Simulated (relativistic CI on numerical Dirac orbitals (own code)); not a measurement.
**Hyperfine structure of Pa LV, mass number 231**

Calculated at this level of theory: Dirac-Coulomb-Breit CI, orbitals from a KLI potential per configuration, a model potential for QED, unscaled Slater integrals (own radial code, finite nucleus).

CI space (outside the closed core [Ar] 3d10): 4s²4p⁶4d, 4s²4p⁶4f, 4s²4p⁵4d², 4s²4p⁵4d4f, 4s4p⁶4d², 4s4p⁶4d4f, 4s²4p⁶5s, 4s²4p⁶5p, 4p⁶4d³, 4p⁵4d⁴, 4p⁵4d³4f, 4s4p⁶4f², 4s4p⁵4f³, 4p⁶4f³. Double excitations out of closed p, d and f shells are left out; levels of such configurations are missing from the list, as are those of other unlisted configurations, and high levels can miss mixing partners.

Nuclear spin I = 3/2, μ = 1.99 μN, Q = -1.72 b (tables of Stone and Pyykkö). The electronic factors are computed for point nuclear moments, without core polarisation or the Bohr-Weisskopf and QED corrections.

| Level | E (cm⁻¹) | A (MHz) | B (MHz) |
| --- | --- | --- | --- |
| 4s²4p⁶4d ²D3/2 | 0 | 89470 | -86000 |
| 4s²4p⁶4d ²D5/2 | 463057 | 34290 | -94000 |
| 4s²4p⁵4d² ⁴D°1/2 | 1758914 | 13900 |  |
| 4s²4p⁵4d² ⁴G°9/2 | 2205223 | 90160 | 439000 |
| 4s²4p⁵4d² ²H°11/2 | 2255000 | 87060 | 316000 |

Levels with J = 0, under 50 % of one LS term, or S terms without an open s electron are left out. Small factors come from cancelling terms and can be off by tens of per cent or more.

At this charge energies of transitions that change n are usually good to better than 1 %, and those within a shell (Δn = 0) to a few per cent.

Give the hyperfine levels of 4s²4p⁶4d ²D3/2 relative to its centre of gravity.

With K = F(F + 1) − I(I + 1) − J(J + 1), E = AK/2 + B[¾K(K + 1) − I(I + 1)J(J + 1)]/[2I(2I − 1)J(2J − 1)]: F = 0: -443100, F = 1: -267600, F = 2: -2581, F = 3: 179800 MHz.

LS names give the leading component of a level, which can be under half, so a name can repeat, a term be missing and a line seem to break the LS rules.

The run behind this needed 1.5 s of wall time on one thread of Arm Neoverse V2. The host was shared with other jobs, which can slow a run.
